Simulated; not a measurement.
Problem. Name a neutral molecule of C, Cl, Ga, S and H with LUMO energy (B3LYP/def2-TZVPP) between -1.80 and -1.50 eV and LUMO energy (ωB97M-V/def2-TZVPP) between 0.20 and 0.50 eV (PBE0-D4/def2-TZVP geometry).

Solution. `C[S][GaH][Cl]` (-1.53 eV, 0.42 eV). Other molecules can fit too; these were computed, each in one conformer that needn't be the lowest.

B3LYP here is the variant with VWN-RPA as its local correlation; programs differ in this.

Wall times of runs on this molecule (8 atoms): PBE0-D4/def2-TZVPP single point, 3.2 s; PBE0-D4/def2-TZVP vibrational analysis, 2.1 min. They ran on 4 threads (processor not recorded). The program was a development build.
